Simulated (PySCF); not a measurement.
Isomers of C3H11OSi3 (doublet state), one GFN2-xTB conformer each. Single-point energies are computed at B3LYP/pcH-1 (PySCF, gas phase, no added dispersion term), electronic only. GFN2-xTB treats the open shell by occupation alone, and not every SCF solution was tested for stability.

Problem. Rank them by B3LYP/pcH-1 energy, lowest first (kcal/mol).
A. `[SiH3:1][O:2][SiH2:3][CH:4][SiH:5]1[CH2:6][CH2:7]1` (doublet state) with Si1–O2–Si3–C4 135°, O2–Si3–C4–Si5 7°, Si3–C4–Si5–C6 24°
B. `[SiH3:1][O:2][SiH:3][CH2:4][SiH:5]1[CH2:6][CH2:7]1` (doublet state) with Si1–O2–Si3–C4 -30°, O2–Si3–C4–Si5 -65°, Si3–C4–Si5–C6 -6°

Solution. B (0.0), A (2.0).

Neighbours under 5.0 kcal/mol apart ([SiH3]O[SiH]C[SiH]1CC1 and [SiH3]O[SiH2][CH][SiH]1CC1) can change places with a better method, another conformer or zero-point energy. GFN2-xTB itself gives, in the same order: 4.1, 0.0. GFN2-xTB puts [SiH3]O[SiH2][CH][SiH]1CC1 lowest instead.

Problem. As an exercise, what shares would exp(−E/RT) give at 1000 K from these electronic energies alone (no entropy, no degeneracies)?

Solution. RT = 1.987 kcal/mol: [SiH3]O[SiH]C[SiH]1CC1 73.1 %, [SiH3]O[SiH2][CH][SiH]1CC1 26.9 %.

Of two timed runs behind this (inputs of 18 atoms), the shorter took 4.1 min of wall time and the longer 4.3 min, on one thread of AMD EPYC or Intel Xeon at 2.5 GHz. The hosts were shared, so the times are rough.
